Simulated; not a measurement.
Species: TiOBr (charge 0, doublet). SMILES: [O]=[Ti][Br]
Geometry: optimised at B3LYP-D3(BJ)/def2-TZVP.

Wanted: vertical ionisation energy (to the singlet state of charge +1; each state is the SCF solution reached for its spin; for the singlet the Hartree-Fock reference is unstable and T1 is 0.043; for the doublet the Hartree-Fock reference is unstable and T1 is 0.034), in eV. Cores are frozen in MP2, double hybrids, RPA and coupled cluster. Open shells: UHF or UKS. Spin-orbit coupling is left out. Frozen are the shells of the preceding noble gas and the d and f shells that filled before the atom's block. Non-relativistic. CBS marks a two-point X^-3 extrapolation of the correlation energy; Hartree-Fock from the larger set.

```csv
level,program,vertical ionisation energy (eV)
SVWN5/def2-TZVPD,unnamed code,8.12
PBE/def2-TZVPD,unnamed code,8.02
B3LYP/def2-TZVPD,unnamed code,8.62
PBE0/def2-TZVPD,unnamed code,…
BHLYP/def2-TZVPD,unnamed code,…
CAM-B3LYP/def2-TZVPD,unnamed code,8.94
wB97M-V/def2-TZVPD,unnamed code,8.79
wB97X-V/def2-TZVPD,unnamed code,8.81
B2PLYP/def2-TZVPD,unnamed code,…
RI-MP2/def2-TZVPPD,unnamed code,7.58
RI-MP2/def2-QZVPPD,unnamed code,7.63
"RI-MP2/CBS(def2-TZVPPD,def2-QZVPPD)",unnamed code,…
CCSD/def2-SVPD,unnamed code,8.73
CCSD/def2-TZVPPD,unnamed code,8.68
```

Question: Complete the blanks.

Answer: 
- PBE0/def2-TZVPD, vertical ionisation energy (eV): 8.64
- BHLYP/def2-TZVPD, vertical ionisation energy (eV): 9.22
- B2PLYP/def2-TZVPD, vertical ionisation energy (eV): 8.09
- RI-MP2/CBS(def2-TZVPPD,def2-QZVPPD), vertical ionisation energy (eV): 7.66
